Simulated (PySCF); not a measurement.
Here is a job for PySCF.
```python
from pyscf import gto, scf, cc

mol = gto.M(
    atom='''
C     2.966887    0.299943    0.039558
C     1.512445    0.523645    0.016833
N     0.614151   -0.325881    0.008267
C    -0.811858   -0.133797   -0.010894
C    -1.370656   -0.799831    1.251892
C    -1.343405   -0.850762   -1.257354
C    -1.205105    1.348740   -0.045246
H     3.412456    0.784292   -0.828733
H     3.235723   -0.761356    0.035793
H     3.380904    0.769590    0.931296
H    -1.067528   -1.843262    1.288468
H    -2.456279   -0.747479    1.255737
H    -0.990706   -0.298817    2.139416
H    -2.428578   -0.797770   -1.287615
H    -0.943001   -0.387028   -2.156066
H    -1.041300   -1.895030   -1.244189
H    -0.811153    1.858051    0.831087
H    -0.792261    1.822413   -0.932811
H    -2.287176    1.449938   -0.058971
''',
    basis='sto-3g',
    charge=0,
    spin=1,
    verbose=4,
)

mf = scf.UHF(mol)
mf.kernel()

mycc = cc.CCSD(mf)
mycc.kernel()
et = mycc.ccsd_t()
print('E(CCSD(T)) = %.10f' % (mycc.e_tot + et))
```

Question: What does this run give for the SCF-reference dipole moment, total energy, SCF-reference Mulliken (on the basis functions themselves) charges in atom order, number of basis functions?

Answer: 
The SCF-reference dipole moment is 0.76 D and the total energy comes out as -285.575548 Ha. The SCF-reference Mulliken (on the basis functions themselves) charges in atom order is C1 -0.20, C2 0.10, N3 -0.28, C4 0.14, C5 -0.18, C6 -0.18, C7 -0.18, H8 0.07, H9 0.08, H10 0.07, H11 0.07, H12 0.06, H13 0.06, H14 0.06, H15 0.06, H16 0.07, H17 0.06, H18 0.06, H19 0.06 and the number of basis functions comes out as 47.

These values belong to the state on which the SCF converged, which isn't shown to be the lowest.
